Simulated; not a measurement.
A run on CH₈AlBSiZn, SMILES `B[CH2][Zn][AlH][SiH3]` with other settings.

```yaml
crystal:
  periodic: [false, false, false]
  atoms:
    - {symbol: B, position_ang: [-0.906134, -2.509612, 1.779936]}
    - {symbol: C, position_ang: [0.109702, -1.563795, 2.332835]}
    - {symbol: Zn, position_ang: [0.422583, -0.675967, 0.532394]}
    - {symbol: Al, position_ang: [0.952229, 0.589943, -1.559421]}
    - {symbol: Si, position_ang: [-0.050731, 2.765099, -2.136874]}
    - {symbol: H, position_ang: [-2.065633, -2.195879, 1.705545]}
    - {symbol: H, position_ang: [-0.573337, -3.561158, 1.298800]}
    - {symbol: H, position_ang: [1.116510, -1.911316, 2.578236]}
    - {symbol: H, position_ang: [-0.199780, -0.708320, 2.938848]}
    - {symbol: H, position_ang: [1.993341, 0.015305, -2.624462]}
    - {symbol: H, position_ang: [-0.991447, 3.278030, -1.100101]}
    - {symbol: H, position_ang: [1.004858, 3.803589, -2.327867]}
    - {symbol: H, position_ang: [-0.812151, 2.674093, -3.417860]}
basis:
  gaussian: {orbitals: aug-pcseg-2, point_charges: [{charge: 1.00, position_ang: [5.028, 0.510, -0.518]}]}
hamiltonian: {xc: {name: LC-wPBE}}
output: {forces: true}
```

```sh
$ dft run in.yaml --threads 2 --pin off --events-out ev --progress --plain --max-ram 20480MiB --backend cuda --devices 0, --max-vram 18GiB
```

Output, abridged:

```
Functional definition: LC-wPBE
2041 factors; their error is unknown
1070 factors; integrals over basis functions are off by at most 3.5e-5 eV
mean field evaluation 1: about -64720.8834 eV, gradient 5.8e1 eV
mean field evaluation 2: about -64721.7081 eV, gradient 6.7e1 eV
mean field evaluation 4: about -64727.5134 eV, gradient 3.7e0 eV
mean field evaluation 8: about -64727.5562 eV, gradient 8.5e-2 eV
mean field evaluation 16: about -64727.5086 eV, gradient 7.3e-3 eV
mean field -64727.50861601 eV, -2378.6920677572 hartree, gradient 5.8e-5 eV, S^2 0.000000; 0 other end points of the search recorded, 0 dependent functions left out
reference -64727.50861602 eV, -2378.6920677577 hartree; 38, 38 occupied and 419, 419 virtual orbitals, 2041 factors
Total energy: -64727.50861602 eV, -2378.6920677577 hartree
Atom 0 at    -0.906134    -2.509612     1.779936 Å, force    -0.145535    -0.128303    -0.055616 eV/Å
Atom 1 at     0.109702    -1.563795     2.332835 Å, force     0.271477     0.503447    -0.554474 eV/Å
Atom 2 at     0.422583    -0.675967     0.532394 Å, force    -0.078742    -0.228120     0.496791 eV/Å
Atom 3 at     0.952229     0.589943    -1.559421 Å, force    -0.370310     0.113274     0.039815 eV/Å
Atom 4 at    -0.050731     2.765099    -2.136874 Å, force    -0.217632     0.154777    -0.132829 eV/Å
Atom 5 at    -2.065633    -2.195879     1.705545 Å, force     0.115129    -0.010733     0.001580 eV/Å
Atom 6 at    -0.573337    -3.561158     1.298800 Å, force    -0.004231     0.083007     0.025180 eV/Å
Atom 7 at     1.116510    -1.911316     2.578236 Å, force    -0.079428    -0.056993     0.053302 eV/Å
Atom 8 at    -0.199780    -0.708320     2.938848 Å, force    -0.016151    -0.103915     0.019340 eV/Å
Atom 9 at     1.993341     0.015305    -2.624462 Å, force     0.343676     0.078399     0.085116 eV/Å
Atom 10 at    -0.991447     3.278030    -1.100101 Å, force     0.145637    -0.127950    -0.038984 eV/Å
Atom 11 at     1.004858     3.803589    -2.327867 Å, force     0.008355    -0.139859     0.045606 eV/Å
Atom 12 at    -0.812151     2.674093    -3.417860 Å, force     0.135063    -0.061588     0.134711 eV/Å
Dipole moment:    -0.352061     0.206576    -0.002668 e Å
```

Run time 4.2 s (2 threads of an AMD EPYC 7R13 on a shared host and a share of an NVIDIA H100 80 GB); peak host memory 1.1 GiB.
